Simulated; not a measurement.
# Errors in the atomisation enthalpy at 298 K

8 molecules with oxygen; the atomisation enthalpy at 298 K in kJ/mol, computed less measured. Shapes, held fixed at every level: PBE0-D4/def2-TZVP. Flexible molecules stand in one conformer, not always the lowest. Thermal terms are harmonic and unscaled (PBE0-D4/def2-TZVP); the spin-orbit lowering of the free atoms is taken from their spectra. Programs: an electronic-structure code. Measured values: Active Thermochemical Tables, CRC Handbook of Chemistry and Physics, NIST-JANAF tables.

Levels: A = HF/def2-SVP; B = CCSD(T)/def2-SVP; C = CCSD(T)/CBS estimate.

```csv
molecule,from tabulated heats,A,B,C
H2O2 (hydrogen peroxide),1070,-570,-119,+1
SO3 (sulfur trioxide),1420,-1059,-368,-11
CH2O2 (SMILES O=CO),2030,-694,-118,-4
"C3H4F4O (2,2,3,3-tetrafluoro-1-propanol)",4651,-1428,-228,+7
C4H8O (SMILES CC(C)C=O),5076,-1317,-207,-13
C4H8O (ethyl vinyl ether),5002,-1320,-221,-10
C4H9NO (isobutyramide),5834,-1623,-276,-11
C4H10OS (diethyl sulfoxide),5779,-1706,-387,-15
```

(1) Sum up the errors.

Results:

(1) 
```json
{"level": "HF/def2-SVP", "kind": "Hartree–Fock", "mean error": "-1214.6", "mean absolute error": "1214.6", "worst case": "C4H10OS"}
{"level": "CCSD(T)/def2-SVP", "kind": "coupled cluster or CI", "mean error": "-240.5", "mean absolute error": "240.5", "worst case": "C4H10OS"}
{"level": "CCSD(T)/CBS estimate", "kind": "coupled cluster or CI", "mean error": "-7.0", "mean absolute error": "9.0", "worst case": "C4H10OS"}
```

On this set CCSD(T)/CBS estimate has the smallest mean absolute error and HF/def2-SVP the largest. HF/def2-SVP is too low in 8 of 8; CCSD(T)/def2-SVP is too low in 8 of 8; CCSD(T)/CBS estimate is too low in 6 of 8. The heats of C3H4F4O come from older tables and can be uncertain by 10 kJ/mol or more. For HF/def2-SVP the error grows with the size of the molecule. Hartree–Fock lacks correlation and underbinds. Correlated wave functions converge slowly with the basis. The CBS estimate extrapolates MP2 from def2-TZVPP and def2-QZVPP and adds CCSD(T) − MP2 in the triple-zeta set, cores frozen. The set is small.

Wall times with 4 to 16 atoms in the input, where recorded: CCSD(T)/def2-SVP single point (8 runs), 0.2 to 12 s each on 2 to 4 threads, plus one NVIDIA H100 GPU for 3 of the runs; PBE0-D4/def2-TZVP vibrational analysis (8 runs), 4 s to 3.2 min each on 2 to 4 threads, plus one NVIDIA H100 GPU for 3 of the runs. They ran on 2 to 4 threads of various AMD EPYC, Arm Neoverse and Intel Xeon processors (where recorded), plus one NVIDIA H100 GPU for 6 of the runs. Each time covers all that its run computed. Some hosts and some GPUs were shared with other jobs. The program was a development build.
